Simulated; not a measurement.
Cost and result for the atomization energy of CH₆Al₂O, SMILES `[CH3][Al]([OH])[AlH2]` (10 atoms, 9 bonds).

Cartesian coordinates in Å:
```
C -0.230 -1.867 0.214
Al 0.306 0.004 0.356
O 1.439 0.329 1.592
Al -0.564 1.936 -1.157
H 0.267 -2.483 0.967
H -1.312 -1.981 0.341
H 0.012 -2.275 -0.773
H 1.788 1.199 1.777
H -1.834 2.824 -0.770
H 0.129 2.315 -2.546
```

Total charge 0; spin multiplicity 1. The structure was optimised at the PBE0-D4/def2-TZVP level. It is one conformer, not always the lowest. Program: an electronic-structure code. All runs use 2 threads of an Arm Neoverse V1 on a shared host. Times are those of one run each, without the atoms' runs, and a repeat can differ threefold. Electronic energies, without spin–orbit coupling; frozen cores. CCSD(T)/CBS adds CCSD(T) − MP2 in def2-TZVPP to the MP2 limit, and its time is that of the two runs behind it. T1 = 0.012. B3LYP takes the VWN-RPA correlation (the form of Gaussian; ORCA's B3LYP/G). HSE06 is the plane-wave form, built on full-range PBE exchange.

CCSD(T)/CBS is a level of theory with its own doubt, some kJ/mol a heavy atom from the limit and from the frozen cores, so smaller differences don't rank the functionals.

```csv
level,functions,wall time,atomization (kJ/mol),difference from CCSD(T)/CBS,per bond
LDA (SPW92)/def2-TZVPP,230,1.8 s,3606.3,366.2,40.7
revPBE-D4/def2-TZVPP,230,2.9 s,3163.7,-76.4,-8.5
CCSD(T)/def2-SVP,94,3.4 s,3039.3,-200.8,-22.3
PBE-D4/def2-TZVPP (with forces),230,3.6 s,3231.8,-8.3,-0.9
HSE06-D4/def2-TZVPP,230,4.4 s,3195.0,-45.1,-5.0
r2SCAN-D4/def2-TZVPP (with forces),230,6.5 s,3234.6,-5.5,-0.6
B3LYP-D4/def2-TZVPP (with forces),230,6.5 s,3212.9,-27.2,-3.0
r2SCANh-D4/def2-TZVPP,230,7 s,3216.1,-24.0,-2.7
B2PLYP/def2-TZVPP,230,7 s,3185.1,-55.0,-6.1
ωB97X-V/def2-TZVPP,230,12 s,3236.8,-3.3,-0.4
MP2/def2-QZVPP,434,26 s,3233.8,-6.3,-0.7
CCSD(T)/def2-TZVPP,230,96 s,3156.0,-84.1,-9.4
CCSD(T)/CBS(def2),–,2 min,3240.1,0.0,0.0
```

The D4 term adds +24.7 kJ/mol with B3LYP and +13.1 kJ/mol with PBE0; it sums over pairs of atoms, weighted by their polarisabilities, and B3LYP, whose exchange is more repulsive, gets the larger term. From BLYP to BHLYP (50 % exact exchange), in def2-TZVPP and without D4, the atomization energy moves by −39.9 kJ/mol: exact exchange takes away binding that semilocal exchange gives to molecules. In def2-TZVPP, CCSD(T) changes the Hartree–Fock value by +756.6 kJ/mol (the triples alone add +37.3 kJ/mol) and MP2 changes it by +784.1 kJ/mol; breaking electron pairs costs correlation energy, which Hartree–Fock lacks.
